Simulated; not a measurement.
Question: Numerical settings for the thorium ion Th3+, [Rn] 5f1. Method: Dirac Kohn-Sham, PBE, spin-unpolarised, spherical densities, finite nucleus; open shells fill j = l - 1/2 first; Fermi nuclear charge, rms radius 5.7848 fm; computed with a radial shooting solver on a logarithmic mesh with Libxc functionals. The defaults (mesh step 0.008 in ln r, mesh end at 40 bohr or more with all orbitals vanishing there, Anderson mixing 0.5 over 9 steps, residual threshold near 1e-9 with the energy settled to 1e-9 hartree or 1e-11 of itself, here a cap of 71 iterations) give E = -26520.813 hartree and 5f5/2 at -22.824 eV in 15 iterations. Run on one thread of a shared host, so times are rough (Arm Neoverse V1): 0.2 s of CPU time, 0.2 s wall, 15 iterations on 2259 mesh points. One setting is changed at a time: mesh step in ln r 0.05; mesh step in ln r 0.005; mesh step in ln r 0.2; mesh end (bohr) 12; mesh end (bohr) 8; residual threshold 1e-05; residual threshold 1e-16; mixing 1.5; linear mixing, mixing 0.05; linear mixing, mixing 0.8; mixing history 20; iteration cap 2. Which runs fail to converge, and which converge to a wrong energy?

Answer: Not converged within the cap: mesh step in ln r 0.2; residual threshold 1e-16; linear mixing, mixing 0.05; iteration cap 2. No run marked as converged misses the energy by more than 1 mhartree.
